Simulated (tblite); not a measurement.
Input of a run (GFN2-xTB geometry optimisation, gas phase (tblite 0.8.0)), started from a force field or distance geometry:
```
{"job": {"kind": "relax", "xc": "GFN2-xTB", "basis": "xTB"}, "charge": 0, "multiplicity": 1}
C     -2.993100     0.045800    -0.029500
C     -1.513300     0.315600     0.133200
C     -1.302900     1.051700     1.472300
O     -0.600700     0.682200     2.385400
O     -0.849300    -0.942100     0.056500
Si     0.768700    -1.003000    -0.300600
P      0.945100    -1.560400    -2.435700
O      1.494000     0.475800    -0.100500
Si     2.926300     1.072400     0.457700
H     -3.584500     0.976100     0.012500
H     -3.376800    -0.618000     0.757700
H     -3.201000    -0.452100    -0.982900
H     -1.195500     0.986900    -0.653800
H     -1.847400     2.015000     1.541500
H      1.438200    -2.029800     0.520900
H      2.317300    -1.886400    -2.404000
H      0.501000    -2.894600    -2.287200
H      2.853300     2.552000     0.463600
H      4.016200     0.648200    -0.439900
H      3.199500     0.575500     1.829700
```

Output (eV, eV/Å):
```
step      E/eV     max force
  0    -825.32995    1.490
  1    -825.41874    1.684
  2    -825.47585    0.685
  3    -825.50764    0.397
  4    -825.54535    0.360
  5    -825.55597    0.344
  6    -825.57398    0.222
  7    -825.58206    0.281
  8    -825.59186    0.226
  9    -825.59799    0.193
 10    -825.60468    0.189
 11    -825.61125    0.225
 12    -825.61770    0.169
 13    -825.62237    0.166
 14    -825.62554    0.129
 15    -825.62803    0.115
 16    -825.63038    0.112
 17    -825.63263    0.153
 18    -825.63481    0.152
 19    -825.63669    0.092
 20    -825.63810    0.078
 21    -825.63922    0.082
 22    -825.64045    0.110
 23    -825.64202    0.122
 24    -825.64381    0.100
 25    -825.64552    0.105
 26    -825.64705    0.092
 27    -825.64852    0.090
 28    -825.65003    0.098
 29    -825.65155    0.082
 30    -825.65310    0.105
 31    -825.65477    0.099
 32    -825.65657    0.108
 33    -825.65850    0.109
 34    -825.66057    0.105
 35    -825.66285    0.100
 36    -825.66528    0.111
 37    -825.66763    0.114
 38    -825.66966    0.106
 39    -825.67155    0.115
 40    -825.67367    0.118
 41    -825.67606    0.139
 42    -825.67834    0.131
 43    -825.68033    0.111
 44    -825.68159    0.253
 45    -825.68454    0.163
 46    -825.68927    0.290
 47    -825.69694    0.481
 48    -825.70362    0.445
 49    -825.71013    0.266
 50    -825.71665    0.172
 51    -825.72321    0.215
 52    -825.72871    0.410
 53    -825.73511    0.282
 54    -825.74161    0.217
 55    -825.74780    0.228
 56    -825.74995    0.169
 57    -825.75304    0.141
 58    -825.75485    0.105
 59    -825.75655    0.104
 60    -825.75830    0.128
 61    -825.76017    0.117
 62    -825.76197    0.109
 63    -825.76339    0.098
 64    -825.76435    0.071
 65    -825.76510    0.086
 66    -825.76590    0.072
 67    -825.76678    0.055
 68    -825.76772    0.089
 69    -825.76865    0.094
 70    -825.76942    0.070
 71    -825.76999    0.053
 72    -825.77045    0.050
 73    -825.77090    0.066
 74    -825.77136    0.063
 75    -825.77180    0.058
 76    -825.77221    0.053
 77    -825.77265    0.075
 78    -825.77317    0.071
 79    -825.77375    0.062
 80    -825.77433    0.055
 81    -825.77491    0.071
 82    -825.77556    0.093
 83    -825.77637    0.092
 84    -825.77747    0.088
 85    -825.77890    0.097
 86    -825.78046    0.106
 87    -825.78184    0.080
 88    -825.78277    0.070
 89    -825.78332    0.045
 90    -825.78371    0.048
 91    -825.78414    0.063
 92    -825.78468    0.051
 93    -825.78537    0.051
 94    -825.78561    0.036
 95    -825.78578    0.033
 96    -825.78589    0.039
 97    -825.78602    0.026
 98    -825.78622    0.027
 99    -825.78639    0.020
100    -825.78649    0.021
101    -825.78654    0.019
102    -825.78659    0.018
103    -825.78666    0.023
104    -825.78675    0.021
105    -825.78684    0.019
106    -825.78690    0.015
107    -825.78694    0.012
108    -825.78698    0.014
109    -825.78703    0.017
110    -825.78711    0.019
111    -825.78717    0.018
112    -825.78722    0.018
113    -825.78726    0.017
114    -825.78731    0.022
115    -825.78736    0.024
116    -825.78743    0.022
117    -825.78749    0.021
118    -825.78754    0.013
119    -825.78757    0.016
120    -825.78759    0.015
121    -825.78763    0.020
122    -825.78768    0.026
123    -825.78775    0.024
124    -825.78783    0.024
125    -825.78790    0.020
126    -825.78795    0.018
127    -825.78800    0.019
128    -825.78805    0.023
129    -825.78812    0.021
130    -825.78818    0.018
131    -825.78824    0.020
132    -825.78830    0.016
133    -825.78838    0.021
134    -825.78849    0.026
135    -825.78861    0.028
136    -825.78871    0.022
137    -825.78878    0.016
138    -825.78884    0.018
139    -825.78891    0.028
140    -825.78902    0.035
141    -825.78914    0.028
142    -825.78925    0.021
143    -825.78933    0.018
144    -825.78940    0.025
145    -825.78950    0.031
146    -825.78964    0.030
147    -825.78978    0.026
148    -825.78988    0.017
149    -825.78992    0.014
150    -825.78996    0.015
151    -825.79002    0.019
152    -825.79010    0.021
153    -825.79016    0.017
154    -825.79021    0.017
155    -825.79026    0.018
156    -825.79033    0.025
157    -825.79042    0.030
158    -825.79055    0.028
159    -825.79073    0.042
160    -825.79099    0.049
161    -825.79128    0.048
162    -825.79163    0.057
163    -825.79200    0.032
164    -825.79220    0.025
165    -825.79234    0.027
166    -825.79251    0.027
167    -825.79265    0.024
168    -825.79279    0.027
169    -825.79290    0.023
170    -825.79296    0.015
171    -825.79300    0.015
172    -825.79303    0.015
173    -825.79305    0.015
174    -825.79308    0.012
175    -825.79309    0.013
176    -825.79311    0.011
177    -825.79314    0.016
178    -825.79316    0.014
179    -825.79319    0.012
180    -825.79322    0.010
181    -825.79323    0.010
```

Summarise the run.

The energy falls by 44.7 kJ/mol over 181 L-BFGS steps, the largest force on an atom goes from 1.49 to 0.010 eV/Å, and the atoms move by 0.513 Å rms after alignment. The bond that changes most is Si6–O8 (oxygen-bound silicon to siloxane oxygen), which shortens by 0.041 Å. Bonds longer at the end by more than 0.005 Å: 3 of 19; shorter: 15. Among the angles that change most is Si6–O8–Si9, from 138.0° to 154.2°. Among the dihedrals that turn most is C2–O5–Si6–O8, from 16° to -54°. The energy never rose by more than 1e-5 eV on the way. The first step brought 19 % of the lowering.

What are the final bond lengths?

C1–C2 1.534 Å, C2–C3 1.504 Å, C3=O4 1.196 Å, C2–O5 1.386 Å, O5–Si6 1.622 Å, Si6–P7 2.233 Å, Si6–O8 1.618 Å, O8–Si9 1.620 Å, C1–H10 1.086 Å, C1–H11 1.087 Å, C1–H12 1.086 Å, C2–H13 1.103 Å, C3–H14 1.106 Å, Si6–H15 1.457 Å, P7–H16 1.382 Å, P7–H17 1.382 Å, Si9–H18 1.462 Å, Si9–H19 1.463 Å, Si9–H20 1.461 Å. Numbering counts from 1 in the input's order; the species is `C[C@@H](C=O)O[Si@@H](P)O[SiH3]`.

GFN2-xTB frequencies show an imaginary mode (22i cm⁻¹), so the point is no minimum at that level. 3 starts were optimised and ended at 0.00, 1.16 and 1.41 kcal/mol (GFN2-xTB); the lowest of these is shown.

The numbers are calculated, not measured.

Wall-clock times with 20 atoms in the input: GFN2-xTB harmonic vibrations run, 3.8 s; GFN2-xTB geometry optimisation, 7.2 s. They ran on one thread of Intel Xeon at 2.5 GHz. The times give a sense of scale, and aren't a controlled comparison. The hosts were shared, so the times are rough.
